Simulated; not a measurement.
Correlation energies from several functionals, in hartree. Species: Si2+ [Ne] 3s2; Ga2+ [Ar] 3d10 4s1; Hg78+ [He]. Method: non-relativistic Kohn-Sham, exchange-only PBE, spin-polarised, spherical densities, point nucleus; computed with a radial shooting solver on a logarithmic mesh with Libxc functionals. Every spin shell is full or empty, so the densities are truly spherical. Functionals are evaluated on that one density, not self-consistently.

functional,Si2+,Ga2+,Hg78+
PW92,-0.96720,-2.6608,-0.32557
PZ,-0.96497,-2.6560,-0.32748
Chachiyo,-0.94990,-2.6211,-0.32508
PBE,-0.43216,-1.4016,-0.048153
LYP,-0.49747,-1.4180,-0.050562
AM05,-0.87080,-2.4541,-0.28352
OP (B88),-0.47852,-1.3718,-0.083993
TPSS,-0.43693,-1.4035,-0.049204
revTPSS,-0.44925,-1.4238,-0.050928

Time and hardware: 3 timed runs behind this took 0.1 to 0.25 s of wall time each, on one thread (processor not recorded).
